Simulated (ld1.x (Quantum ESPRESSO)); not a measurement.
# plutonium (Pu) TM: all-electron and pseudo phase curves

```
Element                 : Pu
Generator               : ld1.x (Quantum ESPRESSO) 7.5
Type                    : norm-conserving Troullier–Martins (Kleinman–Bylander form)
Functional              : PBE
Relativity              : scalar-relativistic
Frozen core             : [Xe] 4f14
Valence charge          : 26
Reference configuration : 5d10 5f6 6s2 6p6 6d0 7s1.75 7p0 (charge +0.25)
Partial waves           : 6p (bound): rc 2.35 bohr; 5d (bound): rc 0.95 bohr; 5f (bound): rc 1.25 bohr; 6s (bound): rc 1.75 bohr
Local potential         : the s channel
Core correction         : Bessel-smoothed model core inside 0.45 bohr
```

Occupied shells without a wave of their own: 7s. They enter only through the test configuration that unscreens the potential, and ld1.x also counts them in the model core charge.

The phase is arctan(r·u′/u) with u = r·R(r), unwrapped; energies in Ry, scanned from -10 to 5 Ry. A pole is an energy at which the radial function vanishes at the test radius. The pseudo phase is shifted by a multiple of π to meet the all-electron one at the reference energy, and phase errors are pseudo minus all-electron; the curves can meet again beyond the range given. Levels narrower than the energy grid can be missing from the lists of poles. n/a: not evaluated, since a narrow level or a reset projector energy made the automatic matching unsafe.

Question: For each channel, where are the poles, and over which energies does the pseudopotential scatter like the atom?

Answer:

```csv
channel,radius (bohr),reference energy (Ry),"poles, all-electron","poles, pseudo",unbroken range about the reference energy with phases within 0.05 rad,phase error 1 Ry above the reference energy (rad)
s,2.56,-3.71,"-3.50, 4.88","-3.50, 3.89",below -0.3,-0.002
p,2.56,-1.75,-1.09,-1.10,below 1.2,-0.003
d,2.56,-7.89,1.88,2.30,n/a,n/a
f,2.56,-0.25,-0.01,-0.01,the whole range,+0.001
```

ld1.x takes every shell without a wave as core, so the model core holds the 7s electrons as well and exchange and correlation see them twice. This cancels in the reference configuration, but the file is broken for other ones, and its errors say nothing about a proper core correction.

Phases in the p channel:

```json
{"E (Ry)": "-10.00", "all-electron": "1.438", "pseudo": "1.438"}
{"E (Ry)": "-9.52", "all-electron": "1.434", "pseudo": "1.434"}
{"E (Ry)": "-9.04", "all-electron": "1.429", "pseudo": "1.429"}
{"E (Ry)": "-8.56", "all-electron": "1.425", "pseudo": "1.425"}
{"E (Ry)": "-8.08", "all-electron": "1.419", "pseudo": "1.419"}
{"E (Ry)": "-7.60", "all-electron": "1.413", "pseudo": "1.413"}
{"E (Ry)": "-7.12", "all-electron": "1.406", "pseudo": "1.406"}
{"E (Ry)": "-6.64", "all-electron": "1.398", "pseudo": "1.398"}
{"E (Ry)": "-6.16", "all-electron": "1.389", "pseudo": "1.389"}
{"E (Ry)": "-5.68", "all-electron": "1.378", "pseudo": "1.378"}
{"E (Ry)": "-5.20", "all-electron": "1.364", "pseudo": "1.364"}
{"E (Ry)": "-4.72", "all-electron": "1.347", "pseudo": "1.346"}
{"E (Ry)": "-4.24", "all-electron": "1.323", "pseudo": "1.322"}
{"E (Ry)": "-3.76", "all-electron": "1.289", "pseudo": "1.288"}
{"E (Ry)": "-3.28", "all-electron": "1.231", "pseudo": "1.230"}
{"E (Ry)": "-2.80", "all-electron": "1.110", "pseudo": "1.107"}
{"E (Ry)": "-2.32", "all-electron": "0.660", "pseudo": "0.655"}
{"E (Ry)": "-1.84", "all-electron": "-1.029", "pseudo": "-1.029"}
{"E (Ry)": "-1.36", "all-electron": "-1.485", "pseudo": "-1.486"}
{"E (Ry)": "-0.88", "all-electron": "-1.615", "pseudo": "-1.618"}
{"E (Ry)": "-0.40", "all-electron": "-1.688", "pseudo": "-1.693"}
{"E (Ry)": "0.08", "all-electron": "-1.745", "pseudo": "-1.754"}
{"E (Ry)": "0.56", "all-electron": "-1.804", "pseudo": "-1.821"}
{"E (Ry)": "1.04", "all-electron": "-1.877", "pseudo": "-1.912"}
{"E (Ry)": "1.52", "all-electron": "-1.986", "pseudo": "-2.067"}
{"E (Ry)": "2.00", "all-electron": "-2.186", "pseudo": "-2.417"}
{"E (Ry)": "2.48", "all-electron": "-2.638", "pseudo": "-3.288"}
{"E (Ry)": "2.96", "all-electron": "-3.499", "pseudo": "-4.069"}
{"E (Ry)": "3.44", "all-electron": "-4.095", "pseudo": "-4.367"}
{"E (Ry)": "3.92", "all-electron": "-4.347", "pseudo": "-4.503"}
{"E (Ry)": "4.40", "all-electron": "-4.472", "pseudo": "-4.580"}
{"E (Ry)": "4.88", "all-electron": "-4.546", "pseudo": "-4.631"}
```

The run behind this needed 2.6 s of wall time on one thread (processor not recorded).
